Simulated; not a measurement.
Isolated molecules relaxed with PBE0-D4/def2-TZVP; ΔE leaves out vibrations. CBS: MP2 limit from def2 TZ/QZ plus the TZ coupled-cluster correction, frozen cores. This one scheme is used for every species. Functionals use def2-TZVPP. For Ge outer-core shells are correlated without core-valence functions, which leaves a few kJ/mol of doubt a bond. Scalar relativity is left out up to krypton. One conformer a species, not always the lowest.

Consider the formal exchange of groups at a Ge–O bond: `B[O][GeH3]` + `C=C(O)F` → `O/C(F)=[CH]\[GeH3]` + `BO`.

```csv
level,ΔE (eV)
revPBE,0.24
BHLYP,0.37
```

Task: What does CCSD(T)/CBS give? (An estimate is asked.)

Result: Computed: +0.26 eV. The listed levels differ from it by -0.02, 0.11 eV.

Largest T1 diagnostic among the species: 0.014.

In def2-TZVPP, CCSD(T) changes the Hartree–Fock value by −0.18 eV (the triples alone add −0.02 eV) and MP2 changes it by −0.20 eV. Leaving LDA and LC-ωPBE aside and taking each functional with its dispersion term where it has one, the values, not all of them listed here, spread over 0.13 eV, from revPBE-D4 to BHLYP-D4. LDA lies −0.05 eV from PBE without D4.

CCSD(T)/CBS has its own doubt, a few kJ/mol and more with outer-core shells, so smaller differences from it don't rank the levels.

Wall-clock times of runs on species here (5 to 10 atoms): revPBE-D4/def2-TZVPP single point (4 runs), 0.55 to 3.5 s each; PBE0-D4/def2-TZVP vibrational analysis (4 runs), 13 s to 4.5 min each. They ran on 2 to 4 threads of various Arm Neoverse processors (where recorded). Some hosts were shared, and the program was a development build.
